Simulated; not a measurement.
Species: Pt4+. Configuration: [Kr] 4d10 4f14 5s2 5p4 5d6 6d2 (not the ground configuration). Calculated with a radial shooting solver on a logarithmic mesh with Libxc functionals: scalar-relativistic Kohn-Sham, PBE, spin-unpolarised, spherical densities, finite nucleus; Fermi nuclear charge, rms radius 5.427 fm.

Normalised radial functions P(r) = r R(r), r in bohr:

```
   r/bohr * 4p, o 5s, + 5d (the largest magnitude, 1.59, reaches the edge; | marks zero, & curves that meet)
0.0008721                             &o
 0.001387                             & o
 0.002188                             & o
  0.00348                             +* o
 0.005491                             + * o
 0.008733                             +  *o
  0.01378                             + o   *
  0.02191                            o+        *
  0.03457                         o   |+          *
  0.05499                        o    |  +    *
  0.08676                        *    |o   +
    0.138            *                |    +  o
   0.2177                           &o|
   0.3462                 o   +       |                          *
   0.5463                            +|     o                *
   0.8619                             |     *      +       o
    1.371                             *          o    +
    2.163                             *o     +
     3.44                             &+
    5.427                             &
    8.631                             &
```

4p: eigenvalue -593.87 eV, 2 radial nodes at r = 0.0748, 0.223 bohr, <r> = 0.442 bohr, 90 % of the charge inside 0.641 bohr. 5s: eigenvalue -172.06 eV, 4 radial nodes at r = 0.0202, 0.0810, 0.210, 0.488 bohr, <r> = 0.934 bohr, 90 % of the charge inside 1.33 bohr. 5d: eigenvalue -67.738 eV, 2 radial nodes at r = 0.196, 0.569 bohr, <r> = 1.33 bohr, 90 % of the charge inside 1.96 bohr.

The run behind this took 0.17 s (wall time) on one thread (processor not recorded).
